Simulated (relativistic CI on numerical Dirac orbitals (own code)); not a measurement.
Level scheme of Fr14+

Calculated at this level of theory: Dirac-Coulomb-Breit CI, separate exchange-only KLI orbitals for each configuration, model QED (radiative potential, 1s self-energy scaled to tabulated hydrogen-like ionisation energies), unscaled Slater integrals (own radial code, finite nucleus).

Configuration list (outside the closed core [Kr] 4d10 4f14): 5s2 5p6 5d5, 5s2 5p6 5d4 5f, 5s2 5p5 5d6, 5s2 5p6 5d4 6s, 5s2 5p6 5d4 6p, 5s 5p6 5d6, 5s2 5p6 5d3 5f 6s, 5s2 5p6 5d3 6s 6p, 5s2 5p6 5d4 7s, 5s2 5p6 5d3 6s2, 5s2 5p6 5d2 5f 6s2, 5s2 5p6 5d2 6s2 6p, 5s2 5p6 5d2 6s2 7s, 5p6 5d7, 5p5 5d8. Double excitations out of closed p, d and f shells are left out; levels of such configurations are missing from the list, as are those of other unlisted configurations, and high levels can miss mixing partners.

The lowest level is 5s2 5p6 5d5 6S_5/2, with 35 % of that term; Hund's rules for 5s2 5p6 5d5 give 6S with J = 5/2, in agreement.

```
No.   Configuration  Term     J   E (eV)    %  Next component (%)  Lifetime (s)
  1     5s2 5p6 5d5    6S   5/2   0.0000   35               31 4P              
  2     5s2 5p6 5d5    6S   5/2   4.0500   34               25 2F      7.99e-04
  3     5s2 5p6 5d5    4G   7/2   6.5200   42               21 4D      1.32e-03
  4     5s2 5p6 5d5    4D   3/2   6.6752   42               35 4P      4.20e-04
  5     5s2 5p6 5d5    4G  11/2   7.0281   47               35 2H              
  6     5s2 5p6 5d5    4G   9/2   7.6802   48               19 4F      6.50e-02
  7     5s2 5p6 5d5    4D   5/2   7.9147   38               21 4G      1.49e-03
  8     5s2 5p6 5d5    4P   1/2   8.2518   55               24 4D      1.38e-02
  9     5s2 5p6 5d5    2F   7/2   9.2800   34               26 4F      6.42e-03
 10     5s2 5p6 5d5    2D   5/2  10.4685   36               18 4G      2.74e-04
 11     5s2 5p6 5d5    2D   3/2  11.3604   52               24 4F      1.59e-03
 12     5s2 5p6 5d5    4D   7/2  11.6271   49               33 4G      5.78e-04
 13     5s2 5p6 5d5    2I  11/2  12.0039   56               40 4G      7.85e-04
 14     5s2 5p6 5d5    4G   9/2  12.4157   46               42 2G      8.14e-04
 15     5s2 5p6 5d5    4D   1/2  12.5691   73               16 4P      4.47e-04
 16     5s2 5p6 5d5    4P   3/2  13.0279   52               33 4F      2.22e-04
 17     5s2 5p6 5d5    2I  13/2  13.1841  100                          3.60e-03
 18     5s2 5p6 5d5    2F   5/2  13.4776   41               23 4D      4.22e-04
 19     5s2 5p6 5d5    2H   9/2  14.7106   52               47 4F      3.03e-04
 20     5s2 5p6 5d5    2G   7/2  15.0952   61               33 2F      1.22e-03
 21     5s2 5p6 5d5    4F   5/2  15.2780   57               22 2D      3.21e-04
 22     5s2 5p6 5d5    2D   3/2  15.9017   86                8 4F      7.64e-04
 23     5s2 5p6 5d5    2S   1/2  16.6127   49               27 4P      3.27e-04
 24     5s2 5p6 5d5    2F   7/2  16.6309   46               38 2G      4.78e-04
 25     5s2 5p6 5d5    4P   5/2  17.5556   35               28 2F      1.33e-04
 26     5s2 5p6 5d5    2G   9/2  18.1416   64               19 2H      7.29e-04
 27     5s2 5p6 5d5    4F   7/2  19.2579   35               29 2F      1.96e-04
 28     5s2 5p6 5d5    2H  11/2  19.8686   61               26 2I      2.20e-04
 29     5s2 5p6 5d5    2D   3/2  20.0339   50               23 4D      1.54e-04
 30     5s2 5p6 5d5    2D   5/2  20.9453   64               24 2F      2.34e-04
 31     5s2 5p6 5d5    2P   3/2  21.5134   78               17 2D      4.65e-04
 32     5s2 5p6 5d5    2G   9/2  21.5458   74               11 2H      2.83e-04
 33     5s2 5p6 5d5    2D   5/2  22.2989   64               22 2F      2.60e-04
 34     5s2 5p6 5d5    2G   7/2  22.8287   67               27 2F      2.63e-04
 35     5s2 5p6 5d5    2P   1/2  24.9020   72               23 2S      2.26e-04
 36     5s2 5p6 5d5    2D   3/2  27.6575   77               19 2P      1.51e-04
 37     5s2 5p6 5d5    2D   5/2  27.7371   64               15 2F      9.62e-05
 38  5s2 5p6 5d4 6s    4P   1/2  65.3357   42               35 6D      5.45e-07
 39  5s2 5p6 5d4 6s    6D   3/2  69.1522   67               25 4P      7.13e-07
 40  5s2 5p6 5d4 6s    4D   1/2  70.8607   41               32 2P      2.65e-07
 41  5s2 5p6 5d4 6s    6D   5/2  71.2010   69               10 4D      7.13e-07
 42  5s2 5p6 5d4 6s    6D   7/2  72.0668   44               23 4F      6.30e-07
 43  5s2 5p6 5d4 6s    4F   9/2  72.1312   34               25 6D      4.84e-07
 44  5s2 5p6 5d4 6s    4D   3/2  73.1474   52               17 4F      2.78e-07
 45  5s2 5p6 5d4 6s    4H   7/2  73.2343   29               24 2G      3.53e-07
```

Energies count from the lowest computed level; lifetimes are radiative, by E1, M1, E2, M2, E3 decay to levels of this space only; some are left blank where a channel outside the calculation adds to the decay or the decay crosses a small, uncertain gap.

The mean weight of the leading LS term, summed over parents, in these 45 levels is 54 %, and that of the leading jj configuration (from the same eigenvectors) 82 %, so jj coupling describes them better and the LS labels are nominal.

At this charge energies of transitions that change n are usually good to better than 1 %, and those within a shell (Δn = 0) to a few per cent. Terms inside the open d or f shell come out 10 to 20 % too wide with unscaled integrals. Levels and lines within the n = 5 or 6 shells can be off by up to 10 % or somewhat more, and those that change n by about 2 %, since core polarisation is missing.

LS names give the leading component of a level, which can be under half, so a name can repeat, a term be missing and a line seem to break the LS rules.

Run time: the run behind this took 2.4 s on one thread of Intel Xeon Platinum 8375C (Ice Lake). The host was shared, so the time is rough.
